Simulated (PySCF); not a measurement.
## 29Si chemical shifts

PySCF 2.14.0 with density-fitted response routines calculation with shieldings: GIAO PBE0/pcSseg-1 and GFN2-xTB structure; one conformer, in vacuum, one averaged value for each set of equivalent atoms, non-relativistic.

Shieldings were converted by a linear fit to measured shifts: 29Si: δ = 279.94 − 0.822σ (rms 8.9 ppm, 72 shifts, 25.8 ppm with the 6 outliers that the fit left out vs TMS, solution or neat liquid). A few per cent of atoms miss by over 2 rms, more outside the fitted compound classes.

Q: Give the 29Si shifts of `F[SiH2]C#C[SiH2]N([SiH3])[SiH3]`, `C[SiH2][SiH2]/C(=C/F)[SiH2]N`, `N#CC[Si@@H](F)[SiH2][SiH2][SiH3]`, `O=CCO[Si@@H]([SiH3])[SiH2][SiH3]`, `[SiH3]P1Cc2ccccc2C1`, `C[SiH2]/C(=C\[SiH3])C(F)F`, `O=CC([SiH3])([SiH3])[SiH2]O[SiH3]`, `CS[Si@@H](F)[C@@H](F)[SiH2]C[SiH3]`, `O=CCO[Si]([SiH3])([SiH3])[SiH3]`, `C#C[SiH2]C([SiH3])([SiH3])C=O`.

A: 
| compound | environment | δ (ppm) |
| --- | --- | --- |
| [F:1][SiH2:2][C:3]#[C:4][SiH2:5][N:6]([SiH3:7])[SiH3:8] | Si2: silicon bonded to C, F, 2 H | -32.1 |
| [F:1][SiH2:2][C:3]#[C:4][SiH2:5][N:6]([SiH3:7])[SiH3:8] | Si7/8: silicon bonded to N, 3 H (×2) | -44.8 |
| [F:1][SiH2:2][C:3]#[C:4][SiH2:5][N:6]([SiH3:7])[SiH3:8] | Si5: silicon bonded to C, N, 2 H | -50.1 |
| [CH3:1][SiH2:2][SiH2:3]/[C:4](=[CH:5]/[F:6])[SiH2:7][NH2:8] | Si7: silicon bonded to C, N, 2 H | -43.2 |
| [CH3:1][SiH2:2][SiH2:3]/[C:4](=[CH:5]/[F:6])[SiH2:7][NH2:8] | Si3: silicon bonded to C, Si, 2 H | -68.9 |
| [CH3:1][SiH2:2][SiH2:3]/[C:4](=[CH:5]/[F:6])[SiH2:7][NH2:8] | Si2: silicon bonded to C, Si, 2 H | -75.3 |
| [N:1]#[C:2][CH2:3][Si@@H:4]([F:5])[SiH2:6][SiH2:7][SiH3:8] | Si4: silicon bonded to C, F, Si, H | 24.5 |
| [N:1]#[C:2][CH2:3][Si@@H:4]([F:5])[SiH2:6][SiH2:7][SiH3:8] | Si8: silicon bonded to Si, 3 H | -99.7 |
| [N:1]#[C:2][CH2:3][Si@@H:4]([F:5])[SiH2:6][SiH2:7][SiH3:8] | Si7: silicon bonded to 2 Si, 2 H | -108.8 |
| [N:1]#[C:2][CH2:3][Si@@H:4]([F:5])[SiH2:6][SiH2:7][SiH3:8] | Si6: silicon bonded to 2 Si, 2 H | -114.1 |
| [O:1]=[CH:2][CH2:3][O:4][Si@@H:5]([SiH3:6])[SiH2:7][SiH3:8] | Si5: silicon bonded to O, 2 Si, H | -9.8 |
| [O:1]=[CH:2][CH2:3][O:4][Si@@H:5]([SiH3:6])[SiH2:7][SiH3:8] | Si6: silicon bonded to Si, 3 H | -101.0 |
| [O:1]=[CH:2][CH2:3][O:4][Si@@H:5]([SiH3:6])[SiH2:7][SiH3:8] | Si8: silicon bonded to Si, 3 H | -101.6 |
| [O:1]=[CH:2][CH2:3][O:4][Si@@H:5]([SiH3:6])[SiH2:7][SiH3:8] | Si7: silicon bonded to 2 Si, 2 H | -106.8 |
| [SiH3]P1Cc2ccccc2C1 | silicon bonded to P, 3 H | -71.5 |
| [CH3:1][SiH2:2]/[C:3](=[CH:4]\[SiH3:5])[CH:6]([F:7])[F:8] | Si2: silicon bonded to 2 C, 2 H | -52.9 |
| [CH3:1][SiH2:2]/[C:3](=[CH:4]\[SiH3:5])[CH:6]([F:7])[F:8] | Si5: silicon bonded to C, 3 H | -76.7 |
| [O:1]=[CH:2][C:3]([SiH3:4])([SiH3:5])[SiH2:6][O:7][SiH3:8] | Si6: silicon bonded to C, O, 2 H | -35.6 |
| [O:1]=[CH:2][C:3]([SiH3:4])([SiH3:5])[SiH2:6][O:7][SiH3:8] | Si8: silicon bonded to O, 3 H | -39.7 |
| [O:1]=[CH:2][C:3]([SiH3:4])([SiH3:5])[SiH2:6][O:7][SiH3:8] | Si4/5: silicon bonded to C, 3 H (×2) | -74.0 |
| [CH3:1][S:2][Si@@H:3]([F:4])[C@@H:5]([F:6])[SiH2:7][CH2:8][SiH3:9] | Si3: silicon bonded to C, F, S, H | 10.6 |
| [CH3:1][S:2][Si@@H:3]([F:4])[C@@H:5]([F:6])[SiH2:7][CH2:8][SiH3:9] | Si7: silicon bonded to 2 C, 2 H | -41.5 |
| [CH3:1][S:2][Si@@H:3]([F:4])[C@@H:5]([F:6])[SiH2:7][CH2:8][SiH3:9] | Si9: silicon bonded to C, 3 H | -68.7 |
| [O:1]=[CH:2][CH2:3][O:4][Si:5]([SiH3:6])([SiH3:7])[SiH3:8] | Si5: silicon bonded to O, 3 Si | 0.4 |
| [O:1]=[CH:2][CH2:3][O:4][Si:5]([SiH3:6])([SiH3:7])[SiH3:8] | Si6/7/8: silicon bonded to Si, 3 H (×3) | -102.8 |
| [CH:1]#[C:2][SiH2:3][C:4]([SiH3:5])([SiH3:6])[CH:7]=[O:8] | Si5/6: silicon bonded to C, 3 H (×2) | -65.1 |
| [CH:1]#[C:2][SiH2:3][C:4]([SiH3:5])([SiH3:6])[CH:7]=[O:8] | Si3: silicon bonded to 2 C, 2 H | -66.9 |

Run times: 10 timed runs behind this (PBE0/pcSseg-1 NMR shielding; inputs of 18 to 21 atoms) took 46 s to 3.3 min of wall time each (median 1.8 min), on one thread of various AMD EPYC, Arm Neoverse and Intel Xeon processors (where recorded). Some hosts were shared, so the times are rough.
